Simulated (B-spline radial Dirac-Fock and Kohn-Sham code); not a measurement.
**Relativistic shifts of the levels of Lv**

System: neutral livermorium, configuration [Rn] 5f14 6d10 7s2 7p4 (predicted ground configuration).

Both columns are ΔSCF binding energies of the configuration average from a radial atomic solver: non-relativistic Hartree-Fock with a point nucleus, and Dirac-Fock with a finite nucleus and the Coulomb interaction alone, averaged over the two j levels with weights 2j+1.

```
shell  Hartree-Fock (eV)  Dirac-Fock (eV)  shift (eV)  shift (%)
   1s           163341.2         211983.0   +48641.78     +29.78
   2s            29895.7          44051.0   +14155.38     +47.35
   2p            29108.3          34123.1    +5014.80     +17.23
   3s             8243.3          12000.4    +3757.08     +45.58
   3p             7840.2           9299.9    +1459.66     +18.62
   3d             7094.1           7056.3      -37.88      -0.53
   4s             2428.9           3545.2    +1116.22     +45.95
   4p             2226.8           2649.7     +422.90     +18.99
   4d             1849.3           1830.8      -18.50      -1.00
   4f             1316.4           1203.1     -113.28      -8.61
   5s              652.7            977.2     +324.47     +49.71
   5p              560.7            671.2     +110.53     +19.71
   5d              392.4            374.7      -17.70      -4.51
   5f              170.0            133.3      -36.69     -21.58
   6s              132.1            207.1      +75.03     +56.80
   6d              39.61            30.48       -9.13     -23.05
   7s              15.41            25.92      +10.51     +68.19
   7p               7.98             8.79       +0.81     +10.15
```

Relativity binds 1s, 2s, 2p, 3s, 3p, 4s, 4p, 5s, 5p, 6s, 7s, 7p more strongly, among those listed most of all 7s in relative terms, and 3d, 4d, 4f, 5d, 5f, 6d more weakly, because the contracted s and p shells screen the nucleus better.

Values without a named source are computed, but for edge energies of neutral atoms, which are taken from tables.
